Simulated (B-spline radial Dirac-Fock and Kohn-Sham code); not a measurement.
## X-ray lines that fill the 3d5/2 vacancy in Bk⁴⁺

System: Bk⁴⁺, [Rn] 5f7.

Input of the calculation (task.json; shells as n, l, electrons):

```json
{"items": [{
  "Z": 97,
  "q": 4,
  "cfg": [[1, 0, 2], [2, 0, 2], [2, 1, 6], [3, 0, 2], [3, 1, 6], [3, 2, 10], [4, 0, 2], [4, 1, 6], [4, 2, 10], [4, 3, 14], [5, 0, 2], [5, 1, 6], [5, 2, 10], [5, 3, 7], [6, 0, 2], [6, 1, 6]],
  "A": 247,
  "rrms": 5.8153,
  "do": ["binding", "quiet", "decay"],
  "holes": ["K", "L1", "L2", "L3", "M1", "M2", "M3", "M4", "M5", "N1", "N2", "N3", "N4", "N5", "N6", "N7"]
}]}
```

Run with: `python xray_run.py task.json out`

These are calculated numbers from a radial atomic solver; the model is a relativistic independent-particle model: LDA orbitals of the hole state, radiative multipoles to third order, Auger rates from the Coulomb interaction with a continuum orbital, Dirac-Fock energies.

```csv
line,multipole,energy (eV),width (meV),share (%)
Mζ1,E1,2875.1,6.13,2.59
Mα2,E1,3617.0,10.5,4.44
Mα1,E1,3631.9,206,87.0
M5-O3,E1,3880.4,1.49,0.629
M5-P3,E1,4118.3,0.270,0.114
M5-O6,E1,4130.8,0.595,0.251
M5-O7,E1,4132.5,11.6,4.91
```

The listed lines hold 100.0 % of the radiative rate. The radiative width is 0.237 eV in the length form and 0.238 eV in the velocity form; the two differ because the transition energies are not eigenvalue differences of the potential that gave the orbitals.
